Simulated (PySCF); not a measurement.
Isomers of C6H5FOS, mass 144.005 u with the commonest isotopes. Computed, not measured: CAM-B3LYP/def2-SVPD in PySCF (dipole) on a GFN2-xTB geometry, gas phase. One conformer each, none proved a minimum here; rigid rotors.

Question: Order these by rotational constant B, largest first.
A. `[CH3:1][c:2]1[cH:3][cH:4][c:5]([C:6](=[O:7])[F:8])[s:9]1` with C4–C5–C6–O7 180°
B. `[CH:1]#[C:2][C@@H:3]1[S:4][CH2:5][C:6](=[O:7])[C@@H:8]1[F:9]` with C2–C3–S4–C5 -80°, C3–S4–C5–C6 -24°, S4–C5–C6–O7 -179°, C5–C6–C8–F9 154°
C. `[F:1][CH2:2][c:3]1[cH:4][cH:5][c:6](=[S:7])[o:8][cH:9]1` with F1–C2–C3–C4 54°

Answer: B (1486 MHz), A (917.3 MHz), C (694.0 MHz).

Question: Order these by radius of gyration √(Σ m r²/M), smallest first.
A. `[CH3:1][c:2]1[cH:3][cH:4][c:5]([C:6](=[O:7])[F:8])[s:9]1` with C4–C5–C6–O7 180°
B. `[CH:1]#[C:2][C@@H:3]1[S:4][CH2:5][C:6](=[O:7])[C@@H:8]1[F:9]` with C2–C3–S4–C5 -80°, C3–S4–C5–C6 -24°, S4–C5–C6–O7 -179°, C5–C6–C8–F9 154°
C. `[F:1][CH2:2][c:3]1[cH:4][cH:5][c:6](=[S:7])[o:8][cH:9]1` with F1–C2–C3–C4 54°

Answer: B (1.976 Å), A (2.191 Å), C (2.390 Å).

Question: Order these by dipole moment, smallest first.
A. `[F:1][CH2:2][c:3]1[cH:4][cH:5][c:6](=[S:7])[o:8][cH:9]1` with F1–C2–C3–C4 54°
B. `[CH3:1][c:2]1[cH:3][cH:4][c:5]([C:6](=[O:7])[F:8])[s:9]1` with C4–C5–C6–O7 180°
C. `[CH:1]#[C:2][C@@H:3]1[S:4][CH2:5][C:6](=[O:7])[C@@H:8]1[F:9]` with C2–C3–S4–C5 -80°, C3–S4–C5–C6 -24°, S4–C5–C6–O7 -179°, C5–C6–C8–F9 154°

Answer: C (2.60 D), A (4.58 D), B (5.36 D).

```json
{"SMILES": "C#C[C@@H]1SCC(=O)[C@@H]1F", "point group": "C1", "Ia (u·Å²)": "309.48", "Ib (u·Å²)": "340.15", "Ic (u·Å²)": "474.69", "κ": "0.48", "μa (D)": "2.37", "μb (D)": "0.89", "μc (D)": "0.58"}
{"SMILES": "FCc1ccc(=S)oc1", "point group": "C1", "Ia (u·Å²)": "106.80", "Ib (u·Å²)": "728.26", "Ic (u·Å²)": "810.54", "κ": "-0.97", "μa (D)": "4.25", "μb (D)": "0.49", "μc (D)": "1.64"}
{"SMILES": "Cc1ccc(C(=O)F)s1", "point group": "Cs", "Ia (u·Å²)": "142.20", "Ib (u·Å²)": "550.93", "Ic (u·Å²)": "690.01", "κ": "-0.87", "μa (D)": "5.03", "μb (D)": "1.83", "μc (D)": "0.00"}
```

Time and hardware: 3 timed runs behind this (TDDFT CAM-B3LYP/def2-SVPD; inputs of 14 atoms) took 93 s to 2.3 min of wall time each, on one thread of Arm Neoverse N1 (where recorded). Some hosts were shared with other jobs, which can slow a run.
